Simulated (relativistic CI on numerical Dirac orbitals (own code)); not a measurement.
# Slater and spin-orbit integrals, Ts⁵⁷⁺

Calculated at this level of theory: Dirac-Coulomb-Breit CI, separate exchange-only KLI orbitals for each configuration, model QED (radiative potential, 1s self-energy scaled to tabulated hydrogen-like ionisation energies up to Z = 110 and extrapolated), unscaled Slater integrals (own radial code, finite nucleus).

Slater integrals F^k, G^k are unscaled and averaged over j, outside the closed core [Kr]; ζ comes from projecting the Hamiltonian with its Breit term on Σ l·s of the shell.

- 4d10.4f13.5s: ζ(4f) = 111300, G^3(4f,5s) = 73533 cm⁻¹; <r>(4f) = 0.2245, <r^2>(4f) = 0.05737, <r>(5s) = 0.3805, <r^2>(5s) = 0.1621 (bohr units).
- 4d10.4f12.5s2: F^2(4f,4f) = 474540, F^4(4f,4f) = 310860, F^6(4f,4f) = 227840, ζ(4f) = 112520 cm⁻¹; <r>(4f) = 0.2235, <r^2>(4f) = 0.05687 (bohr units).
- 4d10.4f13.5p: ζ(4f) = 111510, F^2(4f,5p) = 198260, G^2(4f,5p) = 58906, G^4(4f,5p) = 56396, ζ(5p) = 2.0763e+06 cm⁻¹; <r>(4f) = 0.2244, <r^2>(4f) = 0.05731, <r>(5p) = 0.4191, <r^2>(5p) = 0.198 (bohr units).

Averages of the first 10 configurations, taken without configuration mixing, which lowers the lowest level and can move excited configurations by several eV; other configurations of the list can lie among them:

```
  Configuration  Parity  States  Average energy above the lowest level (eV)
      4d10.4f14    even       1                                         0.2
   4d10.4f13.5s     odd      28                                       469.2
  4d10.4f12.5s2    even      91                                       955.9
   4d10.4f13.5p    even      84                                       851.3
4d10.4f12.5s.5p     odd    1092                                      1333.5
    4d9.4f14.5s    even      20                                      1087.8
   4d9.4f13.5s2     odd     140                                      1569.9
   4d10.4f13.5d     odd     140                                      1205.4
4d10.4f12.5s.5d    even    1820                                      1692.0
  4d10.4f12.5p2    even    1365                                      1721.6
```

Time and hardware: the run behind this took 1.5 s on one thread (processor not recorded).
